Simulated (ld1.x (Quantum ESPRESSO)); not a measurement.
Pseudopotential generation for W: TM, PBE, scalar-relativistic.

| Property | Result |
| --- | --- |
| Element | tungsten (W) |
| Generator | ld1.x (Quantum ESPRESSO) 7.5 |
| Type | norm-conserving Troullier–Martins (Kleinman–Bylander form) |
| Functional | PBE |
| Relativity | scalar-relativistic |
| Frozen core | [Kr] 4d10 4f14 5s2 |
| Valence charge | 12 |
| Reference configuration | 5p6 5d4 6s1 6p1 |
| Partial waves | 6s (bound): rc 2.00 bohr; 5p (bound): rc 1.20 bohr; 5d (bound): rc 2.65 bohr |
| Local potential | all-electron potential smoothed inside 2.50 bohr (lloc = -1) |
| Core correction | a·sin(br)/r model core inside 1.00 bohr |

Occupied shells without a wave of their own: 6p. They enter only through the test configuration that unscreens the potential, and ld1.x also counts them in the model core charge.

What the tests gave:

```json
{
 "Cutoffs needed": "110 Ry and 140 Ry (the cutoffs (Ry, on a coarse ladder) from which the occupation-weighted sum of valence levels, in a spherical-Bessel basis at the reference potential, stays within 10 and 1 mRy of its value at 400 Ry)",
 "Ghost test": "ghost state, extra bound levels that the all-electron valence spectrum of the same l lacks: s at -2.67 eV; a true bound ghost makes a file unfit for plane-wave use (spherical-Bessel basis up to 400 Ry, 20 bohr box)",
 "Largest excitation error": "+105 meV (all-electron minus pseudo) for 5p6 5d4 6s1.5 6p0, out of 7 test configurations"
}
```

Note: ghost state, extra bound levels that the all-electron valence spectrum of the same l lacks: s at -2.67 eV. A true bound ghost makes a file unfit for plane-wave use. ld1.x takes every shell without a wave as core, so the model core holds the 6p electrons as well and exchange and correlation see them twice. This cancels in the reference configuration, but the file is broken for other ones, and its errors say nothing about a proper core correction.

Generation and tests took about 2 s on one core of a shared server CPU.
